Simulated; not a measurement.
Results of a calculation; reference values are marked as such.
Ac XXIX, configuration [Kr] 4d10 4f14 5s1 (the NIST ground configuration). Level of theory: scalar-relativistic Kohn-Sham, PBE, spin-polarised, spherical densities, finite nucleus; open shells are filled with parallel spins first (spin-orbit coupling, left out, can overturn this in heavy ions); Fermi nuclear charge, rms radius 5.6697 fm (a radial shooting solver on a logarithmic mesh with Libxc functionals).

Normalised radial functions P(r) = r R(r), r in bohr:

r	4p up	4d up	4d down
0.00108	0.0109	0.0001	0.0001
0.001598	0.0204	0.0002	0.0002
0.002346	0.0377	0.0005	0.0005
0.003472	0.0698	0.0013	0.0013
0.005138	0.1274	0.0038	0.0038
0.007543	0.2232	0.0103	0.0103
0.01116	0.3761	0.0279	0.0279
0.01652	0.5824	0.0729	0.0729
0.02426	0.7763	0.1753	0.1754
0.0359	0.7919	0.3881	0.3883
0.05312	0.3620	0.7334	0.7339
0.07799	-0.5209	1.0699	1.0706
0.1154	-1.1683	0.9806	0.9812
0.1708	-0.3977	-0.0004	-0.0005
0.2508	1.3438	-1.3794	-1.3804
0.3712	1.9117	-1.8239	-1.8249
0.5493	0.9200	-1.0143	-1.0125
0.8064	0.1587	-0.2337	-0.2325
1.193	0.0064	-0.0149	-0.0148
1.766	0.0000	-0.0001	-0.0001

4p up: eigenvalue -1658.8 eV, 2 radial nodes at r = 0.0632, 0.187 bohr, <r> = 0.358 bohr, 90 % of the charge inside 0.516 bohr. 4d up: eigenvalue -1351.2 eV, 1 radial node at r = 0.171 bohr, <r> = 0.370 bohr, 90 % of the charge inside 0.545 bohr. 4d down: eigenvalue -1350.5 eV, 1 radial node at r = 0.171 bohr, <r> = 0.369 bohr, 90 % of the charge inside 0.544 bohr.

Run time: the run behind this took 0.23 s (wall time) on one thread (processor not recorded).
